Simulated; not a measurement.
All-electron atom: the boron ion B3+ in [He] (the NIST ground configuration).

Calculated with a radial shooting solver on a logarithmic mesh with Libxc functionals: Dirac Kohn-Sham, PBEsol, spin-unpolarised, spherical densities, finite nucleus; Fermi nuclear charge, rms radius 2.406 fm.

Energy parts (hartree):
| part | energy |
|---|---|
| total | -21.87683 |
| kinetic | 21.83427 |
| electron-nucleus | -46.70992 |
| Hartree | 5.76793 |
| exchange-correlation | -2.76911 |

Orbitals (lengths in bohr, moments of r in powers of bohr; <r^-3> diverges for s and p1/2):
| orbital | occ. | eigenvalue (hartree) | <r^-3> | <1/r> | <r^2> | small-component weight |
|---|---|---|---|---|---|---|
| 1s1/2 | 2 | -8.45833 | - | 4.671 | 0.1449 | 2.90e-04 |

The highest occupied level is 1s1/2 at -230.16 eV. The density falls to 0.001 e/bohr^3 at r = 1.23 bohr. Summed over all electrons, <r^2> = 0.2897 bohr^2, which gives a Langevin (diamagnetic) susceptibility term of -0.229 x 10^-6 cm^3/mol.

Cost: the calculation behind this took 0.04 s on one thread (processor not recorded).
